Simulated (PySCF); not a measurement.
Telling isomers of C8H9F apart by NMR

PySCF 2.14.0 with density-fitted response routines calculation with PBE0/pcSseg-1 with gauge-including orbitals and geometry: GFN2-xTB; rapidly exchanging positions averaged, one conformer, non-relativistic Hamiltonian, no solvent model.

References, each an isolated molecule treated in the same way: 1H (31.72 ppm) and 13C (186.93 ppm) vs TMS. Splittings of carbon signals by F and P are missing where no couplings were computed. Where no couplings were computed, multiplicities follow the n + 1 count of equivalent neighbours, and m marks all less simple cases (inequivalent or close neighbours, rings, F or P nearby). Shifts are as computed. Against solution values, carbons near 30 ppm lie about +3 ppm off and those near 130 ppm about +5 ppm. Of 1211 compounds with measured shifts, 218 miss one by over three times the rms of a fit or turn the order of signals round; such compounds aren't used in these exercises.

(1) Tabulate the signals of `CCc1ccc(F)cc1`, `Cc1ccc(CF)cc1`, `C=C1C[C@H](F)C(=C)C1=C`, `C[C@@H](F)c1ccccc1` and their relative energies.

(2) What is the quickest way to tell C=C1C[C@H](F)C(=C)C1=C from C[C@@H](F)c1ccccc1?

(3) What is the quickest way to tell CCc1ccc(F)cc1 from C=C1C[C@H](F)C(=C)C1=C?

(4) What is the quickest way to tell CCc1ccc(F)cc1 from Cc1ccc(CF)cc1?

## Answers

(1) 
```json
{"SMILES": "CCc1ccc(F)cc1", "carbon types": "2×C 4×CH 1×CH2 1×CH3", "δC": "171.3, 146.6, 134.9, 121.5, 34.5, 22.7", "δH": "7.46 (m, 2H), 7.30 (m, 2H), 2.61 (q, 2H), 1.18 (t, 3H)", "E rel. (kcal/mol)": "0.2"}
{"SMILES": "Cc1ccc(CF)cc1", "carbon types": "2×C 4×CH 1×CH2 1×CH3", "δC": "142.0, 141.4, 134.4, 128.1, 86.9, 23.9", "δH": "7.54 (m, 2H), 7.48 (m, 2H), 5.94 (m, 2H), 2.51 (s, 3H)", "E rel. (kcal/mol)": "2.2"}
{"SMILES": "C=C1C[C@H](F)C(=C)C1=C", "carbon types": "3×C 1×CH 4×CH2", "δC": "156.9, 151.7, 149.0, 116.7, 113.5, 111.0, 96.5, 43.1", "δH": "6.18 (m, 1H), 5.95 (m, 1H), 5.94 (m, 1H), 5.93 (br s, 1H), 5.87 (m, 1H), 5.58 (m, 1H), 5.41 (br s, 1H), 2.92 (m, 1H), 2.78 (m, 1H)", "E rel. (kcal/mol)": "43.1"}
{"SMILES": "C[C@@H](F)c1ccccc1", "carbon types": "1×C 6×CH 1×CH3", "δC": "150.4, 134.0, 133.0, 129.7, 95.4, 29.5", "δH": "7.69 (m, 2H), 7.64 (m, 2H), 7.59 (m, 1H), 5.82 (m, 1H), 1.50 (m, 3H)", "E rel. (kcal/mol)": "0.0"}
```

Energies are electronic energies at PBE0/pcSseg-1 on these geometries, without zero-point or thermal terms, each for the one conformer computed, which needn't be the lowest.

(2) Count the carbon signals: 8 against 6. The first has a terminal =CH2 carbon at 116.7 ppm, the second a methyl carbon (CH3) at 29.5 ppm. Their most deshielded carbons lie at 156.9 and 150.4 ppm. In the proton spectra the most deshielded non-exchanging signals are 6.18 (m, 1H) and 7.69 (m, 2H).

(3) Count the carbon signals: 6 against 8. The first has a methyl carbon (CH3) at 22.7 ppm, the second a terminal =CH2 carbon at 116.7 ppm. Their most deshielded carbons lie at 171.3 and 156.9 ppm. In the proton spectra the most deshielded non-exchanging signals are 7.46 (m, 2H) and 6.18 (m, 1H).

(4) Both give the same number of carbon signals, with the same numbers of each carbon type, so the positions decide. The first has an sp3 CH2 on an aromatic ring at 34.5 ppm, the second an sp3 CH2 bonded to F, on an aromatic ring at 86.9 ppm. Their most deshielded carbons lie at 171.3 and 142.0 ppm.

Run times: 4 timed runs behind this (PBE0/pcSseg-1 NMR shielding; inputs of 18 atoms) took 34 s to 2.6 min of wall time each, on one thread of Intel Xeon at 2.5 GHz (where recorded). Some hosts were shared, so the times are rough.
